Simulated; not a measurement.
All-electron atom: Nb23+ in [Ar] (the NIST ground configuration). Calculated with a radial shooting solver on a logarithmic mesh with Libxc functionals: scalar-relativistic Kohn-Sham, r2SCAN, spin-polarised, spherical densities, finite nucleus; meta-GGA in the generalised Kohn-Sham scheme; Fermi nuclear charge, rms radius 4.324 fm.

Unscreened Slater integrals over Kohn-Sham orbitals (eV). They are taken over the spin-up orbitals. Empty in this configuration: 3d.

| integral | value |
|---|---|
| F0(3p,3p) | 62.722 |
| F2(3p,3p) | 31.724 |
| F0(3p,3s) | 61.932 |
| G1(3p,3s) | 40.479 |
| F0(3p,2p) | 83.273 |
| F2(3p,2p) | 20.290 |
| G0(3p,2p) | 8.0586 |
| G2(3p,2p) | 8.7812 |
| F0(3p,2s) | 80.942 |
| G1(3p,2s) | 6.3537 |
| F0(3p,3d) | 65.446 |
| F2(3p,3d) | 31.751 |
| G1(3p,3d) | 34.627 |
| G3(3p,3d) | 22.969 |
| F0(3s,3s) | 61.307 |
| F0(3s,2p) | 80.487 |
| G1(3s,2p) | 7.9620 |
| F0(3s,2s) | 78.855 |
| G0(3s,2s) | 6.3663 |
| F0(3s,3d) | 64.586 |
| G2(3s,3d) | 26.140 |
| F0(2p,2p) | 181.82 |
| F2(2p,2p) | 86.323 |
| F0(2p,2s) | 166.75 |
| G1(2p,2s) | 94.985 |
| F0(2p,3d) | 89.389 |
| F2(2p,3d) | 25.731 |
| G1(2p,3d) | 23.328 |
| G3(2p,3d) | 13.417 |
| F0(2s,2s) | 157.17 |
| F0(2s,3d) | 88.369 |
| G2(2s,3d) | 21.771 |
| F0(3d,3d) | 70.035 |
| F2(3d,3d) | 35.963 |
| F4(3d,3d) | 23.206 |

Time and hardware: the run behind this took 0.13 s on one thread (processor not recorded).
